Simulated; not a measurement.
The same molecule with X = B, Al, Ga. PBE0-D4/def2-TZVP geometries, multiplicity 1. Each molecule was computed in one conformer, which needn't be the lowest.

Scalar relativity is left out up to krypton.

| X | molecule | mean X–Br bond length / Å | mean X–O bond length / Å | mean X–S bond length / Å | HOMO–LUMO gap (PBE0/def2-TZVPP) / eV | HOMO energy (ωB97M-V/def2-TZVPP) / eV | LUMO energy (PBE/def2-TZVPP) / eV |
| --- | --- | --- | --- | --- | --- | --- | --- |
| B | `COB(S)Br` | 1.928 | 1.338 | 1.812 | 7.75 | -10.11 | -1.12 |
| Al | `C[O][Al]([SH])[Br]` | 2.246 | 1.671 | 2.162 | 7.17 | -10.08 | -1.56 |

**Question.** Give the row for X = Ga, `C[O][Ga]([SH])[Br]`. (Best estimate.)

**Answer.** Computed: 
```
 X              molecule  mean X–Br bond length / Å  mean X–O bond length / Å  mean X–S bond length / Å  HOMO–LUMO gap (PBE0/def2-TZVPP) / eV  HOMO energy (ωB97M-V/def2-TZVPP) / eV  LUMO energy (PBE/def2-TZVPP) / eV
Ga  `C[O][Ga]([SH])[Br]`                      2.278                     1.767                     2.176                                  6.71                                 -10.15                              -2.13
```

From B to Ga the mean X–Br bond length rises at each step, by 0.350 Å in all; the mean X–O bond length rises at each step, by 0.429 Å in all; the mean X–S bond length rises at each step, by 0.364 Å in all; the HOMO–LUMO gap (PBE0/def2-TZVPP) falls at each step, by 1.04 eV in all; the HOMO energy (ωB97M-V/def2-TZVPP) isn't monotonic: highest at Al, lowest at Ga; the LUMO energy (PBE/def2-TZVPP) falls at each step, by 1.01 eV in all.

Spin–orbit coupling is left out; it splits and shifts lone-pair levels of the heavy atoms by tenths of an eV.

Positive LUMOs are unbound, so they and the gaps depend on the basis.

Wall times of runs on species here (9 atoms): PBE0-D4/def2-TZVPP single point (3 runs), 3.2 to 7.5 s each on 2 to 4 threads; B97M-V/def2-TZVPP single point (3 runs), 8.5 to 17 s each on 2 to 4 threads; PBE0-D4/def2-TZVP relaxation (3 runs), 18 to 45 s each on 2 to 4 threads, plus one NVIDIA H100 GPU for one of the runs; PBE0-D4/def2-TZVP vibrational analysis (3 runs), 92 s to 3 min each on 2 to 4 threads, plus one NVIDIA H100 GPU for one of the runs. The processor was AMD EPYC 7R13 (where recorded). Some hosts and some GPUs were shared with other jobs. The program was a development build.
